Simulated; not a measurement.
All-electron atom: Cl III in [Ne] 3s2 3p3. Calculated with a radial shooting solver on a logarithmic mesh with Libxc functionals: Dirac Kohn-Sham, PBEsol, spin-unpolarised, spherical densities, point nucleus; open shells fill j = l - 1/2 first.

X-ray form factor f0, the Fourier transform of the density (f0(0) = 15):

sin(theta)/lambda (1/angstrom),f0 (electrons)
0.05,14.721
0.1,13.957
0.15,12.886
0.2,11.716
0.25,10.610
0.3,9.657
0.4,8.255
0.5,7.317
0.6,6.572
0.8,5.214
1,4.004
1.25,2.872
1.5,2.163
2,1.504

Time and hardware: the run behind this took 0.06 s on one thread (processor not recorded).
